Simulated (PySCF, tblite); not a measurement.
Species: C6H4BF5O.
Z-matrix (Å and degrees, GFN2-xTB geometry), rows numbered from 1:
```
F 
B   1  1.3163
F   2  1.3199  1  114.94
C   2  1.5368  1  123.83  3  -179.69
C   4  1.3818  2  130.15  1  -179.77
C   5  1.4048  4  107.07  2  -179.99
C   6  1.3711  5  105.71  4    -0.04
C   7  1.4939  6  131.33  5  -179.18
C   8  1.5226  7  110.97  6    64.19
F   9  1.3403  8  112.17  7   -63.91
F   9  1.3369  8  112.58  7    56.57
F   9  1.3404  8  111.54  7   176.67
O   7  1.3363  6  110.67  5    -0.06
H   5  1.0705  4  125.67  2    -0.03
H   6  1.0703  5  127.51  4  -179.71
H   8  1.0928  7  111.28  6   -55.20
H   8  1.0916  7  109.40  6  -176.61
```

Jobs on this species (17 atoms, 98 electrons) with PySCF (density fitting) and tblite. Hardware of each: one thread, Arm Neoverse V1 (aarch64) (shared host). The host was shared with other jobs, so the times are rough.

| level and settings | work | basis functions | SCF cycles | wall time |
| --- | --- | --- | --- | --- |
| GFN2-xTB | L-BFGS relaxation | – | – | – |
| GFN2-xTB | Hessian by finite differences | – | – | – |
| PBE0/pcSseg-1 | shieldings, ring-centre shieldings, charges and field gradients, density and orbital grids written | 241 | ? | ? |

Task: Fill in the missing figures.

Result: 
- PBE0/pcSseg-1; shieldings, ring-centre shieldings, charges and field gradients, density and orbital grids written: 75 s, 14 SCF cycles
